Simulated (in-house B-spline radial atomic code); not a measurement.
A run on an ion of nuclear charge 60 with 60.4 electrons that did not converge. Method: scalar-relativistic (X2C) wB97X, spin-polarised, spherical fractional occupations, Fermi nucleus of rms radius 4.9123 fm; computed with an all-electron radial atomic-structure program (B-spline basis).

Command:
```bash
python run_scf.py task.json out
```
Settings (nuclear radius in fm, mass in u):
```
Z                60
configuration    [Xe] 4f4.4 6s2
hamiltonian      x2c
method           wb97x
spin_polarised   True
nucleus          fermi
rms_radius       4.9123
atomic_mass      141.90773
speed_of_light   137.035999084
```

First and last ten iterations of the last attempt (damped for 15 steps, keeping 80 % of the old Fock matrix, then DIIS):
```
 iter        energy (Eh)    residual
    1       -9610.349490    5.19e-01
    2       -9609.906350    6.31e-01
    3       -9616.807526    4.06e-01
    4       -9620.296330    2.54e-01
    5       -9621.981653    1.59e-01
    6       -9622.759447    9.79e-02
    7       -9623.103580    6.45e-02
    8       -9623.251431    4.09e-02
    9       -9623.315035    2.90e-02
   10       -9623.343853    2.34e-02
  111       -9623.381884    1.65e-04
  112       -9623.381844    2.86e-04
  113       -9623.381833    3.30e-04
  114       -9623.381841    3.17e-04
  115       -9623.381853    2.80e-04
  116       -9623.381891    4.71e-04
  117       -9623.381879    2.29e-04
  118       -9623.381867    2.45e-04
  119       -9623.381866    1.84e-04
  120       -9623.381876    2.46e-04
 not converged after 120 iterations
```

The smallest residual met was 7.4e-05; the threshold is about 6e-07. No energy from this run should be used. Time taken, with all properties: 20 s on 1 thread of Intel(R) Xeon(R) Platinum 8375C CPU @ 2.90GHz, with other jobs on the host.
